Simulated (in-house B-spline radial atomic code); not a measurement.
**The actinium ion Ac³⁺: [Kr] 4d10 4f14 5s2 (5p1/2)1 (5p3/2)4 5d10 6s2 6p6 (8p3/2)1 (an excited or competing configuration)**

Level of theory: Dirac-Hartree-Fock, average of the jj configuration, Fermi nucleus of rms radius 5.66974 fm; calculated with an all-electron radial atomic-structure program (B-spline basis).

Z_r = [3n² - l(l+1)]/(2<r>); Z_e = n√(-2ε); the last column is Slater's effective charge. Values are occupation-weighted means over j. An effective charge above Z reflects the relativistic contraction of the inner shells.

| shell | electrons | ε (eV) | <r> (bohr) | Z_r | Z_e | Slater |
| --- | --- | --- | --- | --- | --- | --- |
| 1s | 2 | -107560 | 0.01433 | 104.66 | 88.91 | 88.70 |
| 2s | 2 | -20054 | 0.05943 | 100.96 | 76.78 | 84.85 |
| 2p | 6 | -17120 | 0.05491 | 91.05 | 70.95 | 84.85 |
| 3s | 2 | -5113.8 | 0.1544 | 87.42 | 58.16 | 77.75 |
| 3p | 6 | -4267 | 0.1572 | 79.49 | 53.13 | 77.75 |
| 3d | 10 | -3374.1 | 0.1443 | 72.75 | 47.24 | 67.85 |
| 4s | 2 | -1346.8 | 0.3372 | 71.17 | 39.80 | 61.25 |
| 4p | 6 | -1061.4 | 0.3594 | 63.99 | 35.33 | 61.25 |
| 4d | 10 | -724.72 | 0.3759 | 55.87 | 29.19 | 49.85 |
| 4f | 14 | -376.09 | 0.3776 | 47.67 | 21.03 | 38.45 |
| 5s | 2 | -330.72 | 0.7154 | 52.42 | 24.65 | 31.70 |
| 5p | 5 | -236.29 | 0.807 | 45.23 | 20.84 | 31.70 |
| 5d | 10 | -129.17 | 0.9462 | 36.46 | 15.41 | 18.85 |
| 6s | 2 | -82.354 | 1.566 | 34.49 | 14.76 | 12.10 |
| 6p | 6 | -56.131 | 1.829 | 28.98 | 12.19 | 12.10 |
| 8p | 1 | -11.06 | 7.298 | 13.02 | 7.21 | 4.00 |

The least bound orbital is 8p3/2 at -11.06 eV, and it is also the most diffuse (<r> = 7.298 bohr). The part-filled 5p shell lies below the filled 6p shell in orbital energy.

For the 1s electron the small component carries 11.8 % of the norm, the zero-frequency Breit interaction raises the level by 454.9 eV, self-energy by 306.4 eV, and vacuum polarisation lowers it by 72.86 eV.

The run behind this took 1.8 s on one thread (processor not recorded).
